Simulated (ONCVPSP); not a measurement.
**Before and after: ONCV potential for californium**

californium (Cf), optimised norm-conserving Vanderbilt (ONCV), made with ONCVPSP 4.0.1 (PBE, scalar-relativistic). Core [Xe] 4f14 5d10, reference 5f10 6s2 6p6 7s2. Waves: 6s+7s: rc 2.40 bohr, ncon 4, nbas 7, qcut 4.9 1/bohr, 2 projectors; 6p: rc 2.40 bohr, ncon 3, nbas 7, qcut 5.2 1/bohr, 1 projector; d scattering state at 0.33 Ha: rc 2.55 bohr, ncon 5, nbas 9, qcut 3.7 1/bohr, 2 projectors, debl 0.8 Ha; 5f: rc 1.15 bohr, ncon 4, nbas 9, qcut 10.8 1/bohr, local. Local part: the f channel. Core correction: Teter function, fcfact 4.25, rcfact 1.15.

In the d channel the program set the typed energies aside and used 0.050, 0.850 Ha.

All-electron outer shells of the reference configuration (PBE, scalar-relativistic, ld1.x):

```csv
shell,level (eV),outermost node (bohr),outermost maximum (bohr)
6s,-56.30,0.69,1.18
6p,-24.14,0.79,1.44
5f,-4.06,0.38,0.87
7s,-3.97,1.56,3.29
```

Change: core correction Teter function, fcfact 4.25, rcfact 2.08.

Cutoffs: the cutoffs (Ha) at which the residual kinetic energy of the hardest occupied pseudo-wave falls to 1 and 0.1 mHa per electron; they do not see the model core or the augmentation charge, which bear on the density cutoff. Errors are all-electron minus pseudo energies relative to the spin-unpolarised reference configuration.

Question: Predict the effect on cutoff, ghosts and configuration errors.

Answer: The potential gets neither clearly harder nor softer (79 Ha and 246 Ha → 79 Ha and 246 Ha); both files keep a bound ghost (p, s); of the 4 tests that both files solve, the error grows in 4 and shrinks in 0 by more than 15 % and 0.3 meV (median size 8.6 → 84.3 meV). A model core, the more so a compact one, raises the density cutoff, which this test does not measure.

| quantity | base | changed |
| --- | --- | --- |
| cutoff, loose | 79 Ha | 79 Ha |
| cutoff, tight | 246 Ha | 246 Ha |
| bound ghosts | s, p | s, p |
| GHOST(+) flags under 300 eV | d at 50.6 eV | d at 50.6 eV |
| error for 5f10 6s2 6p6 7s1, meV [ΔE 6.59 eV] | -4.8 | -23 |
| error for 5f10 6s2 6p6 7s0, meV [ΔE 18.92 eV] | -12 | -146 |
| error for 5f9 6s2 6p6 7s0, meV [ΔE 44.42 eV] | +48 | -288 |
| error for 5f10 6s2 6p6 7s1.5, meV [ΔE 2.62 eV] | -2.0 | -5.0 |
| s: phases at 2.44 bohr within 0.05 rad from the reference energy up to (Ha; the scan ends near 5) | 3.1 | 3.1 |
| p: phases at 2.44 bohr within 0.05 rad from the reference energy up to (Ha; the scan ends near 5) | 0.5 | 0.5 |
| d: phases at 2.59 bohr within 0.05 rad from the reference energy up to (Ha; the scan ends near 5) | 1.8 | 1.8 |
| f: phases at 1.17 bohr within 0.05 rad from the reference energy up to (Ha; the scan ends near 5) | to the end of the scan | to the end of the scan |
| rms error of d²Exc/dni dnj with the model core, mHa | 2.40 | 5.28 |

 A true bound ghost makes a file unfit for plane-wave use even where its test errors are small: the radial tests pick states by their node count and pass the ghost by.

Timing: of two timed runs behind this, the shorter took 6.2 s of wall time and the longer 6.3 s, on one thread (processor not recorded).
